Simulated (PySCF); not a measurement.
[RuCp(CO)2(C(OH)H)]+, C8H7O3Ru (charge +1 and singlet state).
SMILES: `[O+]#[C-]->[Ru+2]1234(<-[C-]#[O+])(<-[CH-]=[OH+])<-[cH]5[cH]->1[cH]->2[cH-]->3[cH]->45`

The closed-shell ground state was solved at several levels (PySCF, density fitting, gas phase). Geometry: PBE0-D3(BJ)/def2-SVP; no solvent, vibrations or thermal averaging. Atoms past krypton carry effective core potentials; spin–orbit coupling is left out.

```
                             level  basis functions  HOMO (eV)  LUMO (eV)  gap (eV)
   PBE0/pcSseg-1 (def2-TZVP on Ru)              262     -11.75      -6.24      5.51
wB97X-D/pcSseg-1 (def2-TZVP on Ru)              262     -13.47      -4.42      9.05
```

(1) Estimate the row for CAM-B3LYP/def2-SVPD, a basis of 319 functions; the other rows only guide the guess.

(2) Over all these levels, which gives the widest orbital gap and which the narrowest?

Answers

(1) HOMO -12.91 eV, LUMO -5.14 eV, gap 7.77 eV.

(2) wB97X-D/pcSseg-1 (def2-TZVP on Ru) (range-separated hybrid) has the widest, 9.05 eV, and PBE0/pcSseg-1 (def2-TZVP on Ru) (global hybrid, 25 % exact exchange) the narrowest, 5.51 eV. The two share the basis. From the narrowest to the widest the HOMO moves by -1.72 eV and the LUMO by +1.82 eV.

Wall times with 19 atoms in the input: PBE0/pcSseg-1 Ru:def2-TZVP NMR shielding, 95 s; wB97X-D/pcSseg-1 Ru:def2-TZVP NMR shielding, 1.7 min; TDDFT CAM-B3LYP/def2-SVPD, 3.5 min. They ran on one thread of Intel Xeon Platinum 8488C. This isn't a like-for-like benchmark. The hosts were shared, so the times are rough.
